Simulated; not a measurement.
CH$_{6}$GaInO, SMILES `[CH3][GaH][O][InH2]`. Charge 0, multiplicity 1. In: def2 effective core potential. The structure was optimised at the PBE0-D4/def2-TZVP level. It is one conformer, not always the lowest.

```xyz
10

C     1.656   -0.382    0.491
Ga    0.540    1.225    0.275
O    -1.175    1.038   -0.164
In   -2.288   -0.487   -0.762
H     1.193   -1.257    0.033
H     2.645   -0.233    0.052
H     1.801   -0.589    1.555
H     1.003    2.710    0.479
H    -1.418   -1.918   -1.147
H    -3.955   -0.107   -0.811
```

(1) What is the dipole moment at PBE/def2-TZVPP? (An estimate is asked.)

(2) And with r2SCAN, B3LYP, ωB97M-V? (Best estimate.)

(3) Give the Mulliken charges with PBE, B3LYP, ωB97M-V in def2-TZVPP. (Best estimate.)

Answers

(1) The calculation gave: 1.55 D, with components (0.17, -1.53, -0.19) D in this frame, pointing from negative to positive charge.

(2) The calculation gave: r2SCAN 1.61 D, B3LYP 1.64 D, ωB97M-V 1.66 D.

(3) The calculation gave: 
```csv
atom,PBE,B3LYP,ωB97M-V
C1,-0.38,-0.40,-0.49
Ga2,0.29,0.37,0.39
O3,-0.48,-0.57,-0.59
In4,0.55,0.63,0.55
H5,0.10,0.10,0.11
H6,0.10,0.10,0.12
H7,0.10,0.09,0.11
H8,-0.04,-0.06,-0.03
H9,-0.12,-0.14,-0.09
H10,-0.11,-0.13,-0.09
```

B3LYP here is the variant with VWN-RPA as its local correlation; programs differ in this.

All numbers were calculated with an electronic-structure code.

Wall times of runs on this molecule (10 atoms): PBE0-D4/def2-TZVPP single point, 3.9 s; B97M-V/def2-TZVPP single point, 11 s; wB97M-V/def2-TZVPP single point, 14 s; PBE0-D4/def2-TZVP vibrational analysis, 2.8 min; PBE0-D4/def2-TZVP relaxation, 4.5 min. They ran on 4 threads of Arm Neoverse V1. The hosts were shared, so the times are rough. The program was a development build.
